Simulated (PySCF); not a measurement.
Screening by computed properties: pick the candidate that meets the target.

Each SMILES stands for a single optimised conformer of the isolated species, non-relativistic unless stated. Electronic properties by PySCF.

The conformers computed, where there is a choice (atom-mapped SMILES and torsion angles):
- `[F:1][C:2]([F:3])([F:4])[S:5][C@@H:6]1[CH:7][CH2:8][SiH2:9]1`: F1–C2–S5–C6 -167°, C2–S5–C6–C7 -58°
- `[CH2:1][CH2:2][CH2:3][C:4]([Cl:5])([Cl:6])[Cl:7]`: C1–C2–C3–C4 -71°, C2–C3–C4–Cl5 178°
- `[O:1]=[C:2]([OH:3])[C:4]#[C:5][C:6]([F:7])[F:8]`: H–O3–C2–O1 0°
- `[F:1][C:2]([F:3])[O:4][C:5]([F:6])([F:7])[F:8]`: F1–C2–O4–C5 -167°, C2–O4–C5–F6 -48°

Question: Wanted: smallest rotational constant between 0.9 GHz and 1.2 GHz (GFN2-xTB) and isotropic g value below 2.0034 (unrestricted B3LYP/pcH-1, mean-field spin–orbit), at GFN2-xTB geometries. Which candidate meets both?
A. `[CH2]CCC(Cl)(Cl)Cl` [radical]
B. `O=C(O)C#C[C](F)F` [radical]
C. `FC(F)(F)S[C@@H]1[CH]C[SiH2]1` [radical]
D. `FC(O[C](F)F)(F)F` [radical]
E. `CC1=NS[CH][CH+]1` [radical]

Answer: A. Computed values:
| species | smallest rotational constant | isotropic g value |
| --- | --- | --- |
| FC(F)(F)S[C@@H]1[CH]C[SiH2]1 [radical] | 0.661 GHz | 2.00352 |
| O=C(O)C#C[C](F)F [radical] | 0.720 GHz | 2.00403 |
| [CH2]CCC(Cl)(Cl)Cl [radical] | 1.055 GHz | 2.00219 |
| FC(O[C](F)F)(F)F [radical] | 1.303 GHz | 2.00332 |
| CC1=NS[CH][CH+]1 [radical] | 1.966 GHz | 2.00725 |

Run times: 5 timed runs behind this (inputs of 8 to 15 atoms) took 28 s to 2.6 min of wall time each (median 46 s), on one thread of Arm Neoverse V1 or Arm Neoverse V2. The hosts were shared with other jobs, which can slow a run.
